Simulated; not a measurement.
Values are calculated unless marked as measured or tabulated.
Species: neutral roentgenium. Configuration: [Rn] 5f14 6d10 7s1 (a chosen configuration; the ground configuration is not known). Code: a radial shooting solver on a logarithmic mesh with Libxc functionals. Model: scalar-relativistic Kohn-Sham, r2SCAN, spin-polarised, spherical densities, finite nucleus; open shells are filled with parallel spins first (spin-orbit coupling, left out, can overturn this in heavy ions); meta-GGA in the generalised Kohn-Sham scheme; Fermi nuclear charge, rms radius 6.05 fm (estimated from 0.836 A^(1/3) + 0.57 fm).

Local quantities along the radius. ELF = 1/(1 + alpha^2) is the electron localisation function; alpha = (tau - tau_W)/tau_unif compares the Pauli kinetic energy density with that of the uniform gas (summed over spins); s = |grad rho|/(2 (3 pi^2)^(1/3) rho^(4/3)) is the reduced gradient; -r V(r) is the screened charge that the Kohn-Sham potential of spin up presents (atomic units). tau is taken from the large components.

| r (bohr) | ELF | alpha | s | -r V(r) |
|---|---|---|---|---|
| 0.00115 | 1.000 | 0.02038 | 0.9120 | 110.0 |
| 0.001349 | 0.999 | 0.02374 | 0.8630 | 109.8 |
| 0.001571 | 0.999 | 0.02782 | 0.8243 | 109.7 |
| 0.001843 | 0.999 | 0.03340 | 0.7915 | 109.4 |
| 0.002146 | 0.998 | 0.04043 | 0.7677 | 109.1 |
| 0.002518 | 0.997 | 0.05046 | 0.7502 | 108.8 |
| 0.002932 | 0.996 | 0.06370 | 0.7408 | 108.5 |
| 0.00344 | 0.993 | 0.08357 | 0.7381 | 108.0 |
| 0.004005 | 0.988 | 0.1112 | 0.7425 | 107.5 |
| 0.0047 | 0.977 | 0.1548 | 0.7535 | 107.0 |
| 0.005471 | 0.954 | 0.2185 | 0.7686 | 106.4 |
| 0.006421 | 0.906 | 0.3230 | 0.7857 | 105.7 |
| 0.007475 | 0.815 | 0.4762 | 0.7959 | 104.8 |
| 0.008772 | 0.663 | 0.7135 | 0.7872 | 103.8 |
| 0.01021 | 0.498 | 1.004 | 0.7430 | 102.7 |
| 0.01198 | 0.373 | 1.297 | 0.6450 | 101.5 |
| 0.01395 | 0.333 | 1.414 | 0.5137 | 100.2 |
| 0.01637 | 0.378 | 1.282 | 0.3807 | 98.66 |
| 0.01906 | 0.491 | 1.018 | 0.3035 | 97.03 |
| 0.02237 | 0.631 | 0.7646 | 0.2864 | 95.14 |
| 0.02604 | 0.724 | 0.6171 | 0.3162 | 93.10 |
| 0.03056 | 0.755 | 0.5694 | 0.3746 | 90.70 |
| 0.03557 | 0.713 | 0.6338 | 0.4369 | 88.19 |
| 0.04174 | 0.581 | 0.8485 | 0.4797 | 85.25 |
| 0.0486 | 0.420 | 1.174 | 0.4522 | 82.19 |
| 0.05703 | 0.347 | 1.372 | 0.3302 | 78.68 |
| 0.06639 | 0.422 | 1.170 | 0.2155 | 75.30 |
| 0.07791 | 0.589 | 0.8362 | 0.1986 | 71.48 |
| 0.0907 | 0.688 | 0.6728 | 0.2646 | 67.56 |
| 0.1064 | 0.664 | 0.7116 | 0.3641 | 63.15 |
| 0.1239 | 0.505 | 0.9902 | 0.4213 | 58.70 |
| 0.1454 | 0.344 | 1.382 | 0.3393 | 53.85 |
| 0.1693 | 0.394 | 1.241 | 0.1880 | 49.44 |
| 0.1986 | 0.596 | 0.8230 | 0.1731 | 44.79 |
| 0.2313 | 0.702 | 0.6517 | 0.2767 | 40.33 |
| 0.2714 | 0.651 | 0.7321 | 0.4279 | 35.63 |
| 0.3159 | 0.440 | 1.127 | 0.5231 | 31.29 |
| 0.3708 | 0.286 | 1.578 | 0.3906 | 27.03 |
| 0.4316 | 0.425 | 1.163 | 0.2058 | 23.39 |
| 0.5065 | 0.627 | 0.7712 | 0.2336 | 19.73 |
| 0.5897 | 0.642 | 0.7459 | 0.3441 | 16.38 |
| 0.692 | 0.545 | 0.9130 | 0.4458 | 13.15 |
| 0.8056 | 0.450 | 1.105 | 0.4835 | 10.55 |
| 0.9453 | 0.442 | 1.123 | 0.4699 | 8.280 |
| 1.101 | 0.507 | 0.9864 | 0.4720 | 6.490 |
| 1.291 | 0.557 | 0.8916 | 0.5202 | 4.937 |
| 1.503 | 0.548 | 0.9080 | 0.5942 | 3.758 |
| 1.764 | 0.501 | 0.9984 | 0.6885 | 2.814 |
| 2.054 | 0.447 | 1.113 | 0.8017 | 2.160 |
| 2.41 | 0.386 | 1.261 | 0.9741 | 1.659 |
| 2.806 | 0.313 | 1.480 | 1.230 | 1.274 |
| 3.293 | 0.215 | 1.912 | 1.660 | 0.8402 |
| 3.834 | 0.119 | 2.718 | 2.321 | 0.6870 |
| 4.499 | 0.047 | 4.507 | 3.499 | 0.3787 |
| 5.237 | 0.014 | 8.425 | 5.480 | 0.3012 |
| 6.146 | 0.003 | 19.23 | 9.408 | 0.2119 |
| 7.155 | 0.000 | 50.01 | 16.90 | 0.1308 |
| 8.396 | 0.000 | 166.0 | 34.10 | 0.06562 |

On this mesh the ELF has minima near r = 0.014, 0.057, 0.15, 0.37, 0.95 bohr, which separate the shells, and maxima near 0.031 (0.76), 0.091 (0.69), 0.23 (0.70), 0.59 (0.64), 1.3 (0.56).

The calculation behind this took 0.32 s on one thread of Arm Neoverse V2. The host was shared, so the time is rough.
